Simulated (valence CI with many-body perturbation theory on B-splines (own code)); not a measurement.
## Mc50+: one-electron terms

Calculated by configuration interaction combined with many-body perturbation theory (CI+MBPT): five valence electrons over a frozen Dirac-Fock core [Kr] 4d10 4f14, radial functions for each j: 9 s, 9 p, 8 d, 6 f, 3 g, 1 h, with the one-electron correlation potential Σ1, the two-electron term Σ2, the three-electron term Σ3, Breit, model QED; selected CI, second order for the rest (own B-spline code, finite nucleus).

No measured spectrum was set against this ion. As an estimate, large intervals hold to a few tenths of a per cent, small ones and those within an open d or f shell to about a per cent. The list stops below the first excitations out of the core. The start configuration was taken from a lighter ion of the sequence.

These are the spectroscopic orbitals of the CI (the correlating ones are not listed), shaped by the core and the other valence electrons. h is the expectation value of the core's Dirac-Fock operator, without the valence repulsion; Σ1 is computed up to l = 3 at one energy for each symmetry, that of its lowest orbital but kept below the first core excitation, so for empty shells it is not the orbital's own correlation shift; Breit and QED include the response of the core.

| Orbital | h (hartree) | Σ1 (cm⁻¹) | Breit (cm⁻¹) | QED (cm⁻¹) | ⟨r⟩ (bohr) |
| --- | --- | --- | --- | --- | --- |
| 5s1/2 | -105.22 | -29361 | 30700 | 20735 | 0.4038 |
| 6s1/2 | -65.327 | -10395 | 14176 | 9799 | 0.6527 |
| 7s1/2 | -44.636 | -5068 | 7589 | 5382 | 0.9612 |
| 8s1/2 | -32.454 | -2922 | 4623 | 3297 | 1.327 |
| 5p1/2 | -100.79 | -30663 | 46463 | 5070 | 0.4053 |
| 6p1/2 | -63.027 | -10855 | 21615 | 2396 | 0.6616 |
| 7p1/2 | -43.301 | -5374 | 11548 | 1339 | 0.9753 |
| 8p1/2 | -31.612 | -3122 | 7104 | 827 | 1.347 |
| 5p3/2 | -88.319 | -20078 | 17673 | 4928 | 0.4664 |
| 6p3/2 | -56.84 | -8076 | 8721 | 2467 | 0.7369 |
| 7p3/2 | -39.75 | -4237 | 5995 | 1423 | 1.065 |
| 8p3/2 | -29.381 | -2543 | 3770 | 898 | 1.452 |
| 5d3/2 | -81.614 | -19053 | 15645 | -496 | 0.4716 |
| 6d3/2 | -53.273 | -8068 | 7924 | -233 | 0.7541 |
| 7d3/2 | -37.634 | -4372 | 4652 | -131 | 1.093 |
| 5d5/2 | -79.537 | -17195 | 10546 | 267 | 0.4859 |
| 6d5/2 | -52.194 | -7415 | 5333 | 153 | 0.7711 |
| 7d5/2 | -36.996 | -4044 | 3220 | 94.9 | 1.113 |
| 5f5/2 | -71.457 | -16308 | 6207 | -830 | 0.4873 |
| 6f5/2 | -47.985 | -7173 | 3344 | -438 | 0.7870 |
| 5f7/2 | -70.853 | -15362 | 3478 | -439 | 0.4928 |
| 6f7/2 | -47.658 | -6728 | 1780 | -229 | 0.7933 |
| 5g7/2 | -63.204 |  | 1990 | -261 | 0.4759 |
| 5g9/2 | -63.079 |  | 469 | -134 | 0.4780 |

Among the shells of the start configuration 5s2 5p3, Σ1 is largest in size for 5p1/2, where it is 0.14 % of h.

Lowest root of each symmetry, sizes in configuration state functions:

| J | Parity | Roots | Reference | Variational | Second order | Change by selected CI (cm⁻¹) | Change by second order (cm⁻¹) |
| --- | --- | --- | --- | --- | --- | --- | --- |
| 3/2 | even | 2 | 104 | 23562 | 378915 | -14296 | -11 |
| 5/2 | even | 2 | 118 | 24652 | 528618 | -14759 | -18 |
| 1/2 | odd | 1 | 30 | 9350 | 197806 | -13484 | -18 |
| 3/2 | odd | 2 | 47 | 16230 | 417152 | -12617 | -12 |
| 5/2 | odd | 2 | 44 | 23222 | 721504 | -12020 | -25 |

Cost: the calculation behind this took 86 s on one thread of Arm Neoverse V2. The host was shared, so the time is rough.
